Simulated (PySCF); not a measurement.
A mixed set of molecules.

All values: CAM-B3LYP/def2-SVPD (PySCF) at GFN2-xTB geometries, gas phase, one conformer each. Core orbitals are frozen in the response; Δα² is half the sum of the squared differences of the principal polarisabilities.

Task: Rank by HOMO–LUMO gap, highest first.
A. `C=NC[Si@@H](Cl)/C=C/C#N`
B. `[SiH2](C(C)C)N=C`
C. `CC(=O)[C@@H]1C[C@@H]1[SiH3]`
D. `N#CC(C#N)[C@@H](Cl)C[SiH3]`
E. `C=C1[C@@H](O)[C@H]1[SiH2]C`
F. `FC(F)O[C@@H](F)[SiH3]`

Result: F (11.44 eV), D (10.91 eV), E (9.51 eV), C (9.33 eV), B (8.67 eV), A (8.39 eV).

Task: Rank by HOMO energy, highest first.
A. `[C@H]1(C([C@@H]1O)=C)C[SiH3]`
B. `FC(O[C@@H](F)[SiH3])F`
C. `C=N[SiH2]C(C)C`
D. `CCO[Si](F)(F)F`
E. `N#CC(C#N)[C@@H](Cl)C[SiH3]`
F. `CC(=O)[C@@H]1C[C@@H]1[SiH3]`

Result: C (-8.31 eV), A (-8.62 eV), F (-8.96 eV), B (-10.52 eV), E (-10.77 eV), D (-10.93 eV).

All values together:

```json
{"SMILES": "C=C1[C@@H](O)[C@H]1[SiH2]C", "formula": "C5H10OSi", "μ (D)": "1.13", "HOMO (eV)": "-8.76", "LUMO (eV)": "0.75", "α (Å³)": "13.42", "Δα (Å³)": "5.12", "electrons": "62", "α per electron (Å³)": "0.216"}
{"SMILES": "F[SiH2]OCC(F)F", "formula": "C2H5F3OSi", "μ (D)": "1.30", "HOMO (eV)": "-10.71", "LUMO (eV)": "0.99", "α (Å³)": "8.06", "Δα (Å³)": "1.73", "electrons": "66", "α per electron (Å³)": "0.122"}
{"SMILES": "C=N[SiH2]C(C)C", "formula": "C4H11NSi", "μ (D)": "1.35", "HOMO (eV)": "-8.31", "LUMO (eV)": "0.37", "α (Å³)": "12.43", "Δα (Å³)": "4.30", "electrons": "56", "α per electron (Å³)": "0.222"}
{"SMILES": "N#CC(C#N)[C@@H](Cl)C[SiH3]", "formula": "C5H7ClN2Si", "μ (D)": "3.23", "HOMO (eV)": "-10.77", "LUMO (eV)": "0.14", "α (Å³)": "15.18", "Δα (Å³)": "2.85", "electrons": "82", "α per electron (Å³)": "0.185"}
{"SMILES": "CC(=O)[C@@H]1C[C@@H]1[SiH3]", "formula": "C5H10OSi", "μ (D)": "3.85", "HOMO (eV)": "-8.96", "LUMO (eV)": "0.37", "α (Å³)": "12.72", "Δα (Å³)": "3.57", "electrons": "62", "α per electron (Å³)": "0.205"}
{"SMILES": "C=NC[Si@@H](Cl)/C=C/C#N", "formula": "C5H7ClN2Si", "μ (D)": "5.32", "HOMO (eV)": "-9.32", "LUMO (eV)": "-0.93", "α (Å³)": "16.65", "Δα (Å³)": "7.86", "electrons": "82", "α per electron (Å³)": "0.203"}
{"SMILES": "FC(F)O[C@@H](F)[SiH3]", "formula": "C2H5F3OSi", "μ (D)": "2.17", "HOMO (eV)": "-10.52", "LUMO (eV)": "0.92", "α (Å³)": "8.83", "Δα (Å³)": "2.08", "electrons": "66", "α per electron (Å³)": "0.134"}
{"SMILES": "CCO[Si](F)(F)F", "formula": "C2H5F3OSi", "μ (D)": "3.28", "HOMO (eV)": "-10.93", "LUMO (eV)": "0.70", "α (Å³)": "7.38", "Δα (Å³)": "1.70", "electrons": "66", "α per electron (Å³)": "0.112"}
{"SMILES": "C=C1[SiH2][C@H]1COC", "formula": "C5H10OSi", "μ (D)": "1.16", "HOMO (eV)": "-8.36", "LUMO (eV)": "0.60", "α (Å³)": "13.84", "Δα (Å³)": "5.07", "electrons": "62", "α per electron (Å³)": "0.223"}
{"SMILES": "C=C1[C@@H](C[SiH3])[C@H]1O", "formula": "C5H10OSi", "μ (D)": "1.75", "HOMO (eV)": "-8.62", "LUMO (eV)": "0.55", "α (Å³)": "13.48", "Δα (Å³)": "5.54", "electrons": "62", "α per electron (Å³)": "0.217"}
```

Conformers: `[CH2:1]=[C:2]1[C@@H:3]([OH:4])[C@H:5]1[SiH2:6][CH3:7]` with C2–C3–O4–H -60°, C3–C5–Si6–C7 -73°; `[F:1][SiH2:2][O:3][CH2:4][CH:5]([F:6])[F:7]` with F1–Si2–O3–C4 60°, Si2–O3–C4–C5 167°, O3–C4–C5–F6 159°; `[CH2:1]=[N:2][SiH2:3][CH:4]([CH3:5])[CH3:6]` with C1–N2–Si3–C4 115°, N2–Si3–C4–C5 49°; `[N:1]#[C:2][CH:3]([C:4]#[N:5])[C@@H:6]([Cl:7])[CH2:8][SiH3:9]` with C2–C3–C6–Cl7 173°, C3–C6–C8–Si9 -174°; `[CH3:1][C:2](=[O:3])[C@@H:4]1[CH2:5][C@@H:6]1[SiH3:7]` with C1–C2–C4–C5 -129°; `[CH2:1]=[N:2][CH2:3][Si@@H:4]([Cl:5])/[CH:6]=[CH:7]/[C:8]#[N:9]` with C1–N2–C3–Si4 -110°, N2–C3–Si4–Cl5 -174°, C3–Si4–C6–C7 24°; `[F:1][CH:2]([F:3])[O:4][C@@H:5]([F:6])[SiH3:7]` with F1–C2–O4–C5 73°, C2–O4–C5–F6 65°; `[CH3:1][CH2:2][O:3][Si:4]([F:5])([F:6])[F:7]` with C1–C2–O3–Si4 180°; `[CH2:1]=[C:2]1[SiH2:3][C@H:4]1[CH2:5][O:6][CH3:7]` with Si3–C4–C5–O6 -59°, C4–C5–O6–C7 -68°; `[CH2:1]=[C:2]1[C@@H:3]([CH2:4][SiH3:5])[C@H:6]1[OH:7]` with C2–C3–C4–Si5 144°, C3–C6–O7–H 44°.

Task: How closely does the mean polarisability follow the number of electrons in this set?

Result: The correlation coefficient is 0.41; α per electron runs from 0.112 to 0.223 Å³.

Run times: 10 timed runs behind this (TDDFT CAM-B3LYP/def2-SVPD; inputs of 12 to 17 atoms) took 67 s to 2.7 min of wall time each (median 93 s), on one thread of Arm Neoverse N1 or Intel Xeon at 2.5 GHz. The hosts were shared with other jobs, which can slow a run.
